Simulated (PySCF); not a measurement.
Match the calculated data to a structure.

All candidates are C5H3F2N.

| technique | computed result |
| --- | --- |
| Triplet | lowest triplet excitation (Tamm–Dancoff): 2.86 eV [TDA CAM-B3LYP/def2-SVPD] |
| UV, first state | lowest singlet excitation: 5.22 eV (238 nm, f = 0.667) [TDDFT CAM-B3LYP/def2-SVPD] |
| Dipole | 4.25 D [CAM-B3LYP/def2-SVPD] |
| Rotational structure | rotational constants A, B, C: 3.377, 1.686, 1.125 GHz [GFN2-xTB] |
| Polarisability | 71.6 au [CAM-B3LYP/def2-SVPD] |

Electronic properties: PySCF, gas phase, density fitting. Levels stand in brackets. Isolated species at its GFN2-xTB geometry (one conformer only).

Problem. Which candidate is it?
A. `Fc1cncc(F)c1`
B. `Fc1cccnc1F`
C. `C=C(F)/C(F)=C\C#N`

Solution. C. It is `C=C(F)/C(F)=C\C#N`. Numbering: `[CH2:1]=[C:2]([F:3])/[C:4]([F:5])=[CH:6]\[C:7]#[N:8]`. Its formula, C5H3F2N, gives 4 degrees of unsaturation: 0 rings and 4 π bonds in the structure found. S1 is mainly HOMO→LUMO (weight 0.97); the largest Löwdin shares of the orbital it empties are 0.20 on the terminal =CH2 carbon, 0.19 on the alkene CH carbon, 0.14 on a vinylic C–F carbon and 0.13 on a vinylic C–F carbon, of the orbital it fills 0.20 on a vinylic C–F carbon, 0.19 on the terminal =CH2 carbon, 0.18 on the alkene CH carbon and 0.12 on a vinylic C–F carbon. The optimised geometry has point group Cs and is an asymmetric top.

The others, at the same levels:
- `Fc1cncc(F)c1` fails: its computed lowest triplet excitation (Tamm–Dancoff) is 4.24 eV (against 2.86 eV), static isotropic polarisability is 62.2 au (against 71.6 au) and rotational constant A is 3.882 GHz (against 3.377 GHz).
- `Fc1cccnc1F` fails: its computed lowest singlet excitation is 5.45 eV (227 nm, f = 0.072) (against 5.22 eV), lowest triplet excitation (Tamm–Dancoff) is 4.22 eV (against 2.86 eV) and static isotropic polarisability is 62.4 au (against 71.6 au).

Each candidate is one conformer, not necessarily the lowest. The conformers computed, where there is a choice (atom-mapped SMILES and torsion angles):
- `[CH2:1]=[C:2]([F:3])/[C:4]([F:5])=[CH:6]\[C:7]#[N:8]`: C1–C2–C4–F5 0°

Time and hardware: 3 timed runs behind this (TDDFT CAM-B3LYP/def2-SVPD; inputs of 11 atoms) needed 25 to 36 s of wall time each, on one thread of Arm Neoverse V2 (where recorded). Some hosts were shared with other jobs, which can slow a run.
